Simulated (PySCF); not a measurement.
NICS in rings of unrelated molecules.

Definitions: NICS(0) = −σiso at the ring centroid; NICS(1) = −σiso and NICS(1)zz = −σzz at ±1 Å along the ring normal z. Level: GIAO PBE0/pcSseg-1 (PySCF, non-relativistic, gas phase) on the GFN2-xTB geometries, one conformer each. Atom numbers follow the mapped SMILES.

Problem. Order these rings by mean NICS(1)zz, lowest (most negative) first (ppm).
A. ring N4–Si5–C6–C7–Si8 in `[CH3:1][CH:2]([CH3:3])[N:4]1[SiH2:5][CH2:6][CH2:7][SiH2:8]1`
B. ring C3–C4–P5–C6–C7 in `[CH2:1]=[CH:2][c:3]1[cH:4][pH:5][cH:6][c:7]1[CH3:8]`
C. ring C5–C6–C7–O8–C9 in `[CH3:1][CH2:2][Si@H:3]([F:4])[C:5]1=[CH:6][CH2:7][O:8][C:9]1=[O:10]`
D. ring C3–C5–C6 in `[CH:1]#[C:2][C@@:3]1([F:4])[CH2:5][C@@H:6]1[F:7]`
E. ring C4–C5–C6–C7–C8–C9 in `[CH:1]#[C:2][CH:3]=[C:4]1[CH2:5][CH2:6][CH2:7][CH2:8][CH2:9]1`
F. ring C2–C3–C4–P5–C6–C7 in `[CH3:1][c:2]1[cH:3][cH:4][p:5][cH:6][c:7]1[CH3:8]`
G. ring C7–C8–C9 in `[CH2:1]=[C:2]([CH3:3])[Si@H:4]([Cl:5])[CH2:6][CH:7]1[CH2:8][CH2:9]1`

Solution. F (-26.4), G (-22.3), D (-15.8), B (-12.4), C (-8.2), A (-0.2), E (2.7).

```
                SMILES                                                           ring  NICS(0)  NICS(1)  NICS(1)zz  HOMA  rms pucker (Å)  ring atoms with four or more neighbours
            Cc1ccpcc1C              6-membered ring with P; formal bonds all aromatic     -7.5    -10.7      -26.4  0.94            0.00                                        0
C=C(C)[Si@H](Cl)CC1CC1                 3-membered carbocycle; formal bonds all single    -44.4     -8.7      -22.3     –            0.00                                        3
 C#C[C@@]1(F)C[C@@H]1F                 3-membered carbocycle; formal bonds all single    -32.5     -7.4      -15.8     –            0.00                                        3
        C=Cc1c[pH]cc1C  5-membered ring with P; bonds drawn aromatic by RDKit's count     -4.5     -6.3      -12.4  0.14            0.04                                        0
 CC[Si@H](F)C1=CCOC1=O        5-membered ring with O; formal bonds 1 double, 4 single     -4.0     -4.7       -8.2     –            0.00                                        1
CC(C)N1[SiH2]CC[SiH2]1       5-membered ring with N and 2 Si; formal bonds all single     -5.2     -3.1       -0.2     –            0.16                                        4
         C#CC=C1CCCCC1                 6-membered carbocycle; formal bonds all single     -1.9     -2.4        2.7     –            0.23                                        5
```

NICS(0) gives another order. The isotropic NICS(1) gives the same order. HOMA uses Krygowski's 1993 parameters; it is left out where a ring has a four-coordinate atom, a triple bond, no multiple bond or a kind of bond without parameters. NICS(1) and NICS(1)zz are means over the two faces.

Cost: 7 timed runs behind this (PBE0/pcSseg-1 NMR shielding; inputs of 11 to 23 atoms) took 19 s to 1.7 min of wall time each (median 44 s), on one thread of Arm Neoverse N1 or Arm Neoverse V1 (where recorded). Some hosts were shared with other jobs, which can slow a run.
